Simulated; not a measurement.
Q: The mean radii <r> (bohr) of the occupied orbitals of an atom or ion are listed with their occupations. Method: non-relativistic Kohn-Sham, LB94 model potential, spin-polarised, spherical densities, point nucleus; computed with a radial shooting solver on a logarithmic mesh with Libxc functionals.

orbital  occ.      <r>
1s down     1  0.01526
1s up       1  0.01526
2s down     1  0.06366
2s up       1  0.06366
2p down     3  0.05361
2p up       3  0.05361
3s up       1   0.1575
3s down     1   0.1575
3p up       3   0.1490
3p down     3   0.1490
3d up       5   0.1287
3d down     5   0.1287
4s up       1   0.3317
4s down     1   0.3318
4p up       3   0.3297
4p down     3   0.3298
4d up       5   0.3229
4d down     5   0.3231
4f up       7   0.3038
4f down     7   0.3040
5s up       1   0.6612
5s down     1   0.6601
5p up       3   0.6813
5p down     3   0.6800
5d up       5   0.7292
5d down     5   0.7274
5f up       4   0.8426
6s up       1    1.234
6s down     1    1.235

Name the element and its charge. Open shells, if any, are filled with parallel spins first.

A: Z = 99, einsteinium, charge +15: Es15+ in [Hg] 5f4. The 1s radius gives Z: for a bare nucleus <r> = 1.5/Z, 0.01515 bohr for Z = 99, and screening makes it slightly larger (0.01526 here). The occupations add up to 84, and the charge is Z minus that.

Time and hardware: the run behind this needed 0.32 s (wall time) on one thread (processor not recorded).
